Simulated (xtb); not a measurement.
Input for xtb:
```
$ xtb mol.xyz --gfn 0 --chrg 1 --gbsa chcl3 --json

# file mol.xyz
13

Si     3.03702902     1.31239120    -0.19925029
Si     0.84509366     0.39877702    -0.35013672
Si    -0.93482766    -0.58266511     0.87048145
Si    -2.92199463    -1.12710971    -0.29503311
H      3.67388131     1.35043424    -1.52102449
H      3.78758058     0.44738531     0.71649566
H      2.87759956     2.66315328     0.34979423
H      0.45498205     0.49349356    -1.76963869
H     -0.21494122    -1.71375730     1.48899980
H     -1.06921488     0.40776614     1.95713409
H     -3.85488053    -1.75467182     0.63511184
H     -3.45839870     0.12027811    -0.83976795
H     -2.55081353    -2.03358904    -1.38196322
```

What is the computed partial charges in atom order (GFN0-xTB with GBSA(chcl3) (xtb))?

Si1 0.39, Si2 0.31, Si3 0.31, Si4 0.39, H5 -0.04, H6 -0.04, H7 -0.04, H8 -0.05, H9 -0.05, H10 -0.05, H11 -0.04, H12 -0.05, H13 -0.05

What HOMO-LUMO gap does GFN0-xTB with GBSA(chcl3) give?

1.23 eV

Predict the total energy from GFN0-xTB with GBSA(chcl3).

-10.6676 Eh
